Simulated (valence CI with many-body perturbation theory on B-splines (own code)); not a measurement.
## Level structure of Db²²⁺

Computed by valence CI with perturbative core correlation (CI+MBPT): five valence electrons over a frozen Dirac-Fock core [Xe] 4f14 5d10, a basis of 7 s, 7 p, 7 d, 7 f, 4 g, 2 h functions for each j, with the one-electron correlation potential Σ1 (screened to all orders), the two-electron term Σ2, the three-electron term Σ3, Breit, model QED; selected single and double excitations, second order for the rest, scaled by the run's own slope (own B-spline code, finite nucleus).

No measured spectrum was set against this ion. As an estimate, terms of the open shell hold to a few per cent of their energy, and close levels can change places; configurations with another count of f electrons can be misplaced by thousands of cm⁻¹. Among the levels kept, up to 1200 cm⁻¹ of a level comes from second order outside the variational space, and about a tenth of that is noise between levels of different J, which matters for small intervals. The start configuration was taken from a lighter ion of the sequence.

Levels 46 to 90 of 209, with energies above the lowest level, (5f5/2^3 6s^2) J=9/2. "Leading %" is the weight of the configuration and term that name the level; weights of strongly mixed levels are sums over their largest components and can fall short. In the jj column 3d3/2^4 stands for four electrons in 3d with j = 3/2. Lifetimes count E1, E2, E3, M1 and M2 decay at the calculated energies, and are blank where another channel may lead or the interval is too uncertain; long ones can be off by a factor of two.

```csv
No.,Configuration,Term,J,E (cm⁻¹),Leading %,Lifetime,Leading jj
46,5f³6s²,²D°,5/2,151010,57,418 μs,5f7/2^3 6s^2 (64 %)
47,5f⁴6s,⁴G,7/2,151690,28,1.73 μs,5f5/2^3 5f7/2 6s (79 %)
48,5f⁴6s,⁶I,13/2,151770,58,29.7 μs,5f5/2^3 5f7/2 6s (65 %)
49,5f⁴6s,⁶F,3/2,152700,41,2.15 μs,5f5/2^3 5f7/2 6s (89 %)
50,5f⁴6s,⁶G,5/2,155490,45,1.40 μs,5f5/2^3 5f7/2 6s (92 %)
51,5f⁴6s,⁴K,15/2,158780,33,91.2 μs,5f5/2^3 5f7/2 6s (75 %)
52,5f⁴6s,⁶F,7/2,159120,40,1.55 μs,5f5/2^3 5f7/2 6s (84 %)
53,5f⁴6s,⁴I,9/2,160450,45,3.76 μs,5f5/2^3 5f7/2 6s (94 %)
54,5f⁴6s,⁶S,5/2,161110,36,7.76 μs,5f5/2^3 5f7/2 6s (82 %)
55,5f⁴6s,⁴K,11/2,162940,49,5.01 μs,5f5/2^3 5f7/2 6s (89 %)
56,5f⁴6s,⁴K,17/2,165000,33,7.20 μs,5f5/2^3 5f7/2 6s (78 %)
57,5f⁴6s,⁶D,1/2,166090,45,3.77 μs,5f5/2^4 6s (76 %)
58,5f⁴6s,⁴L,13/2,168260,46,6.88 μs,5f5/2^3 5f7/2 6s (80 %)
59,5f⁴6s,²G,7/2,169710,29,1.69 μs,5f5/2^3 5f7/2 6s (72 %)
60,5f⁴6s,⁴M,15/2,171150,41,2.43 μs,5f5/2^3 5f7/2 6s (88 %)
61,5f⁴6s,⁴F,3/2,171590,34,767 ns,5f5/2^3 5f7/2 6s (85 %)
62,5f⁴6s,⁴G,11/2,172560,28,1.07 μs,5f5/2^3 5f7/2 6s (67 %)
63,5f⁴6s,⁴G,5/2,173280,43,705 ns,5f5/2^3 5f7/2 6s (85 %)
64,5f⁴6s,²F,5/2,175240,27,429 ns,5f5/2^3 5f7/2 6s (70 %)
65,5f⁴6s,⁶F,9/2,176630,38,1.05 μs,5f5/2^3 5f7/2 6s (52 %)
66,5f⁴6s,⁴F,3/2,177730,19,2.47 μs,5f5/2^3 5f7/2 6s (86 %)
67,5f⁴6s,⁴I,9/2,180390,31,907 ns,5f5/2^3 5f7/2 6s (88 %)
68,5f³6s²,²F°,5/2,184700,90,374 μs,5f5/2 5f7/2^2 6s^2 (65 %)
69,5f⁴6s,²K,13/2,184850,31,1.53 μs,5f5/2^2 5f7/2^2 6s (50 %)
70,5f⁴6s,⁶D,3/2,186150,62,3.09 μs,5f5/2^3 5f7/2 6s (82 %)
71,5f⁴6s,⁶I,15/2,187170,40,3.39 μs,5f5/2^2 5f7/2^2 6s (52 %)
72,5f³6s²,²F°,7/2,187590,70,220 μs,5f7/2^3 6s^2 (77 %)
73,5f⁴6s,⁴I,11/2,188210,32,3.44 μs,5f5/2^2 5f7/2^2 6s (68 %)
74,5f²6s²6p,⁴I°,9/2,188480,56,96.2 μs,5f5/2^2 6s^2 6p1/2 (98 %)
75,5f⁴6s,⁶I,17/2,190570,39,3.78 μs,5f5/2^2 5f7/2^2 6s (66 %)
76,5f⁴6s,⁶G,9/2,190780,23,549 ns,5f5/2^3 5f7/2 6s (62 %)
77,5f⁴6s,²G,7/2,191230,23,319 ns,5f5/2^3 5f7/2 6s (82 %)
78,5f⁴6s,⁶G,11/2,191360,34,1.85 μs,5f5/2^2 5f7/2^2 6s (55 %)
79,5f⁴6s,⁶D,7/2,192240,32,468 ns,5f5/2^3 5f7/2 6s (51 %)
80,5f⁴6s,⁶D,5/2,192450,47,568 ns,5f5/2^2 5f7/2^2 6s (53 %)
81,5f⁴6s,⁴H,9/2,194580,28,1.21 μs,5f5/2^2 5f7/2^2 6s (78 %)
82,5f⁴6s,⁶G,13/2,195730,41,1.05 μs,5f5/2^3 5f7/2 6s (47 %)
83,5f⁴6s,²G,7/2,196990,25,530 ns,5f5/2^2 5f7/2^2 6s (76 %)
84,5f⁴6s,⁶F,3/2,197720,24,786 ns,5f5/2^2 5f7/2^2 6s (78 %)
85,5f⁴6s,²D,5/2,197940,30,506 ns,5f5/2^2 5f7/2^2 6s (73 %)
86,5f⁴6s,⁴P,1/2,199550,55,941 ns,5f5/2^2 5f7/2^2 6s (84 %)
87,5f⁴6s,⁴I,11/2,199600,37,1.08 μs,5f5/2^2 5f7/2^2 6s (76 %)
88,5f⁴6s,⁴I,13/2,199620,43,5.80 μs,5f5/2^2 5f7/2^2 6s (85 %)
89,5f⁴6s,⁴F,9/2,201140,30,1.65 μs,5f5/2^2 5f7/2^2 6s (75 %)
90,5f⁴6s,⁶D,5/2,203570,23,2.00 μs,5f5/2^2 5f7/2^2 6s (66 %)
```

Where two levels of one J and parity lie close, their mixing, g and order are uncertain.

Cost: the run behind this took 32 min of wall time on one thread of Intel Xeon at 2.3 GHz. The host was shared with other jobs, which can slow a run.
